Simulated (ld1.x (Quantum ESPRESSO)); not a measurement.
# What the settings do to the RRKJ potential of Er

Base potential:

erbium (Er), norm-conserving RRKJ (Kleinman–Bylander form), made with ld1.x (Quantum ESPRESSO) 7.5 (PBE, fully relativistic). Core [Xe], reference 4f11 5d1 6s2 6p0. Waves: 6p (bound, empty): rc 3.30 bohr; 5d (bound): rc 2.55 bohr; 4f (bound): rc 0.75 bohr; 6s (bound): rc 2.40 bohr. Local part: the s channel. Core correction: a·sin(br)/r model core inside 0.60 bohr. rho0 = 0.02.

Open shells are filled in proportion to 2j + 1 (rel_dist='average').

All-electron outer shells of the reference configuration (PBE, scalar-relativistic, ld1.x):

| shell | level (eV) | outermost node (bohr) | outermost maximum (bohr) |
| --- | --- | --- | --- |
| 5s | -56.02 | 0.60 | 1.10 |
| 5p | -29.76 | 0.65 | 1.26 |
| 4f | -9.48 | – | 0.51 |
| 6s | -4.41 | 1.49 | 3.22 |
| 5d | -2.09 | 0.73 | 1.88 |
| 6p | -1.33 | 1.81 | 4.40 |

Cutoffs, loose and tight: the cutoffs (Ry, on a coarse ladder) from which the occupation-weighted sum of valence levels, in a spherical-Bessel basis at the reference potential, stays within 10 and 1 mRy of its value at 400 Ry. They do not see the model core or the augmentation charge, which bear on the density cutoff. Test errors are all-electron minus pseudo excitation energies from the reference, over the configurations 4f12 5d0 6s2 6p0; 4f12 5d0 6s1 6p0; 4f12 5d0 6s0 6p0; 4f11 5d0 6s0 6p0; 4f11 5d1 6s1 6p0; 4f12 5d1 6s0 6p0; 4f12 5d0 6s1.5 6p0. A dash means not determined; rows that change the core or the reference have their own tests. The largest error is taken over the tests solved by every variant that gives reliable tests at all: 4f11 5d0 6s0 6p0; 4f11 5d1 6s1 6p0; 4f12 5d0 6s0 6p0; 4f12 5d0 6s1 6p0; 4f12 5d1 6s0 6p0.

```csv
change,outcome,"cutoff, loose","cutoff, tight",bound ghosts,largest test error (meV)
base,generated,over 300 Ry,over 300 Ry,none,-1987
wave 6p (bound): rc 3.30 bohr becomes 6p (bound): rc 2.26 bohr,failed: compute_chi: n is too large,–,–,–,–
wave 6p (bound): rc 3.30 bohr becomes 6p (bound): rc 2.66 bohr,failed: compute_chi: n is too large,–,–,–,–
wave 6p (bound): rc 3.30 bohr becomes 6p (bound): rc 2.94 bohr,failed: compute_chi: n is too large,–,–,–,–
wave 6p (bound): rc 3.30 bohr becomes 6p (bound): rc 3.46 bohr,generated,over 300 Ry,over 300 Ry,none,-1987
wave 6p (bound): rc 3.30 bohr becomes 6p (bound): rc 3.72 bohr,failed: compute_phi: phi has nodes before r_c,–,–,–,–
wave 6p (bound): rc 3.30 bohr becomes 6p (bound): rc 4.12 bohr,failed: compute_phi: phi has nodes before r_c,–,–,–,–
wave 6p (bound): rc 3.30 bohr becomes 6p (bound): rc 4.52 bohr,failed: compute_phi: phi has nodes before r_c,–,–,–,–
wave 6p (bound): rc 3.30 bohr becomes 6p (bound): rc 4.92 bohr,generated,over 300 Ry,over 300 Ry,none,-1987
```

Reading the sweep of the p radius (base included, trends over the rows without a ghost): The generation fails at 2.26, 2.66, 2.94, 3.72, 4.12, 4.52 bohr.

Time and hardware: 9 timed runs behind this (6 unconverged or failed) lasted 0.25 to 7.5 s of wall time each (median 0.25 s), on one thread (processor not recorded).
